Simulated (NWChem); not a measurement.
```json
[
 {"": "A", "SMILES": "N[SiH]", "formula": "SiNH3, singlet", "geometry optimised at": "PBE0/def2-SVP"},
 {"": "B", "SMILES": "[F][Na]", "formula": "NaF", "geometry optimised at": "PBE0/def2-SVP"},
 {"": "C", "SMILES": "[SH][InH][SH]", "formula": "InH3S2", "geometry optimised at": "PBE0/def2-SVP"},
 {"": "D", "SMILES": "[F][K]", "formula": "KF", "geometry optimised at": "PBE0/def2-SVP"}
]
```

Problem. Rank by vertical ionisation energy (ΔSCF), lowest first, as NWChem gives it at B3LYP/def2-SVP; def2 core potentials past Kr. Flexible species stand in one conformer each, which need not be the lowest.

Solution. A (8.76 eV), C (9.08 eV), D (9.35 eV), B (10.04 eV)
